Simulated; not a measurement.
Cartesian coordinates in Å:
```
Ge -0.2638 1.3266 0.2238
N 0.1573 -0.4294 0.7531
C -0.3360 -1.5338 -0.1402
C 0.9007 -1.2694 -0.2480
H -1.5784 1.7210 0.9186
H -0.4208 1.4257 -1.3134
H 0.8750 2.2442 0.7015
H -1.2450 -2.0796 -0.3100
H 1.9111 -1.4053 -0.5855
```

The species carries charge 0 and has multiplicity 1.

**Question.** List the CAM-B3LYP/def2-TZVPP orbital energies in eV. (Estimate.)

**Answer.** The program gave: Occupied: -10851.90, -1356.14, -1207.09, -1207.09, -1207.09, -391.62, -280.22, -280.18, -170.97, -121.28, -121.25, -121.25, -34.89, -34.85, -34.84, -34.78, -34.76, -28.21, -20.05, -18.24, -17.13, -15.42, -12.67, -11.70, -11.67, -10.38, -10.24, -6.93. Lowest empty: 0.66, 1.66, 2.31, 2.53, 2.92, 3.11, 3.58, 4.19.
